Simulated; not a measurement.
The numbers below are computed, except where a source is named.
Kinetic energies: the exact non-interacting value of the Kohn-Sham orbitals and orbital-free approximations, as 100 (|E| - |E exact|)/|E exact|, negative where the magnitude is too small. Species: Tl2+ [Xe] 4f14 5d10 6s1; Cm+ [Rn] 5f7 7s2; Ra+ [Rn] 7s1. Level of theory: non-relativistic Kohn-Sham, PBE, spin-polarised, spherical densities, point nucleus (a radial shooting solver on a logarithmic mesh with Libxc functionals). Every spin shell is full or empty, so the densities are truly spherical. Functionals are evaluated on that one density, not self-consistently.

| functional | Tl2+ | Cm+ | Ra+ |
|---|---|---|---|
| exact (hartree) | 18960.3 | 28391.5 | 23093.1 |
| Thomas-Fermi | -4.60 | -4.34 | -4.46 |
| TF + vW | +30.66 | +28.96 | +29.82 |
| TF + vW/9 | -0.68 | -0.64 | -0.65 |
| TF + vW/5 | +2.45 | +2.32 | +2.40 |
| APBEK | +0.05 | +0.06 | +0.06 |
| revAPBEK | +0.18 | +0.19 | +0.19 |
| Thakkar | -0.78 | -0.81 | -0.79 |
| Pearson | -0.83 | -0.77 | -0.79 |
| LKT | +15.84 | +14.87 | +15.36 |
| PG1 | +12.35 | +11.57 | +11.97 |
| Ernzerhof | -0.47 | -0.45 | -0.45 |

Time and hardware: 3 timed runs behind this needed 0.25 to 0.28 s of wall time each, on one thread (processor not recorded).
